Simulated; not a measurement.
Consider the formal exchange of groups at the Si–F bond: `F[SiH2]F` + `C[SiH](O)O` → `O[SiH](O)C[SiH2]F` + H–F.

Computed with an electronic-structure code on PBE0-D4/def2-TZVP structures; ΔE is electronic, products minus reactants. CBS: MP2 limit from def2 TZ/QZ plus the TZ coupled-cluster correction, frozen cores. This one scheme is used for every species. One conformer a species, not always the lowest.

| species | MP2/CBS(def2) energy (Eh) |
| --- | --- |
| `F[SiH2]F` | -489.96250 |
| `C[SiH](O)O` | -481.15272 |
| `O[SiH](O)C[SiH2]F` | -870.67943 |
| H–F | -100.38702 |

**Question.** Work out ΔE.

**Answer.** ΔE = (-870.67943) + (-100.38702) − (-489.96250) − (-481.15272) = 0.04877 Eh = +128.0 kJ/mol. CCSD(T)/CBS gives +128.3 kJ/mol.

Largest T1 diagnostic among the species: 0.012.

In def2-TZVPP, CCSD(T) changes the Hartree–Fock value by −29.5 kJ/mol (the triples alone add −4.1 kJ/mol) and MP2 changes it by −29.7 kJ/mol. The D4 term adds −14.3 kJ/mol with B3LYP and −8.0 kJ/mol with PBE0; it sums over pairs of atoms, weighted by their polarisabilities, and B3LYP, whose exchange is more repulsive, gets the larger term.

B3LYP here is the variant with VWN-RPA as its local correlation; programs differ in this.

Wall-clock times of runs on species here: PBE0-D4/def2-TZVP relaxation (4 runs), 0.76 to 43 s each. They ran on 2 to 4 threads of AMD EPYC 7R13 or Arm Neoverse V2 (where recorded), plus one NVIDIA H100 GPU for one of the runs. Some shared hosts and GPUs; development build.
